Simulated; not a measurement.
Cr3+, 21 electrons, occupied as [Ar] 3d(up 2, down 1) (spins set by hand, not the high-spin state).

Calculated with a radial shooting solver on a logarithmic mesh with Libxc functionals: scalar-relativistic Kohn-Sham, BLYP, spin-polarised, spherical densities, point nucleus.

Energy parts (eV):
| part | energy |
|---|---|
| total | -28540.832 |
| kinetic | 28833.384 |
| electron-nucleus | -67280.407 |
| Hartree | 11208.036 |
| exchange-correlation | -1301.845 |

Orbitals (lengths in bohr, moments of r in powers of bohr; <r^-3> diverges for s and p1/2; r(max) is where P^2 peaks):
| orbital | occ. | eigenvalue (eV) | <r^2> | <r^-3> | <r^4> | r(max) |
|---|---|---|---|---|---|---|
| 1s up | 1 | -5922.758 | 0.005432 | - | 0.00007590 | 0.04160 |
| 1s down | 1 | -5922.762 | 0.005432 | - | 0.00007589 | 0.04160 |
| 2s up | 1 | -707.9105 | 0.1016 | - | 0.01810 | 0.2435 |
| 2s down | 1 | -707.4671 | 0.1015 | - | 0.01806 | 0.2435 |
| 2p up | 3 | -601.5434 | 0.08320 | 361.9 | 0.01416 | 0.1977 |
| 2p down | 3 | -601.2029 | 0.08310 | 362.2 | 0.01412 | 0.1976 |
| 3s up | 1 | -113.0335 | 0.9069 | - | 1.318 | 0.7719 |
| 3s down | 1 | -111.8685 | 0.9090 | - | 1.326 | 0.7721 |
| 3p up | 3 | -84.1294 | 1.031 | 45.40 | 1.821 | 0.7894 |
| 3p down | 3 | -82.9926 | 1.035 | 45.22 | 1.840 | 0.7898 |
| 3d up | 2 | -39.5915 | 1.531 | 3.974 | 5.106 | 0.7890 |
| 3d down | 1 | -38.5371 | 1.564 | 3.931 | 5.380 | 0.7912 |

The highest occupied level is 3d down at -38.537 eV. Summed over all electrons, <r^2> = 13.35 bohr^2, which gives a Langevin (diamagnetic) susceptibility term of -10.6 x 10^-6 cm^3/mol. The density falls to 0.001 e/bohr^3 at r = 2.80 bohr. Spin moment in Bohr magnetons: 1.

The calculation behind this took 0.18 s on one thread (processor not recorded).
